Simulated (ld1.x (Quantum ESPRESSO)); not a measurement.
What one change does to a pseudopotential (At, TM)

At (Z = 85), norm-conserving Troullier–Martins (Kleinman–Bylander form), made with ld1.x (Quantum ESPRESSO) 7.5 (PBEsol, scalar-relativistic). Core [Xe] 4f14 5d10, reference 6s2 6p4 (charge +1). Waves: 6s (bound): rc 1.50 bohr; 6p (bound): rc 1.95 bohr. Local part: all-electron potential smoothed inside 1.20 bohr (lloc = -2). Core correction: a·sin(br)/r model core, default radius (core density twice the valence density).

All-electron outer shells of the reference configuration (PBEsol, scalar-relativistic, ld1.x):

```
shell  level (eV)  outermost node (bohr)  outermost maximum (bohr)
   6s      -27.95                   0.93                      1.70
   6p      -14.51                   1.07                      2.13
```

Change: wave 6p (bound): rc 1.95 bohr becomes 6p (bound): rc 1.56 bohr.

Cutoffs: the cutoffs (Ry, on a coarse ladder) from which the occupation-weighted sum of valence levels, in a spherical-Bessel basis at the reference potential, stays within 10 and 1 mRy of its value at 400 Ry; they do not see the model core or the augmentation charge, which bear on the density cutoff. Errors are all-electron minus pseudo energies relative to the spin-unpolarised reference configuration.

Question: What does the change do?

Answer: The potential gets harder (55 Ry and 110 Ry → 110 Ry and 180 Ry); both files keep a bound ghost (d, p, s); the number of tests that count goes from 6 to 4; of the 3 tests that both files solve, the error grows in 3 and shrinks in 0 by more than 15 % and 0.3 meV (median size 47.1 → 85.5 meV). A smaller radius makes the pseudo-wave follow the all-electron one further in, where it bends more sharply, so more plane waves are needed. That the errors move this way runs against the usual rule that smaller radii transfer better.

| quantity | base | changed |
| --- | --- | --- |
| cutoff, loose | 55 Ry | 110 Ry |
| cutoff, tight | 110 Ry | 180 Ry |
| loose cutoff by channel (10 mRy a level) | s 35 Ry, p 30 Ry | s 35 Ry, p 90 Ry |
| bound ghosts | s, d, p | s, d, p |
| tests counted (converged, no solver errors) | 6 of 7 | 4 of 7 |
| error for 6s2 6p3, meV [ΔE 18.76 eV] | -31 | -86 |
| error for 6s2 6p2, meV [ΔE 46.45 eV] | -125 | -279 |
| error for 6s1 6p5, meV [ΔE 13.58 eV] | -47 | -71 |

Base: Tests not counted: 6s2 6p1 (solver errors, printed error -5.6 eV). Changed file: Tests not counted: 6s2 6p5 (pseudo-atom not self-consistent, printed error +1.5 eV); 6s2 6p5.3 (solver errors, printed error -251 eV); 6s1 6p6 (pseudo-atom not self-consistent, printed error +443 meV). A true bound ghost makes a file unfit for plane-wave use even where its test errors are small: the radial tests pick states by their node count and pass the ghost by. Where a test does run into it, the solver fails or the error is huge.

Cost: of two timed runs behind this, the shorter took 1.9 s of wall time and the longer 3 s, on one thread (processor not recorded).
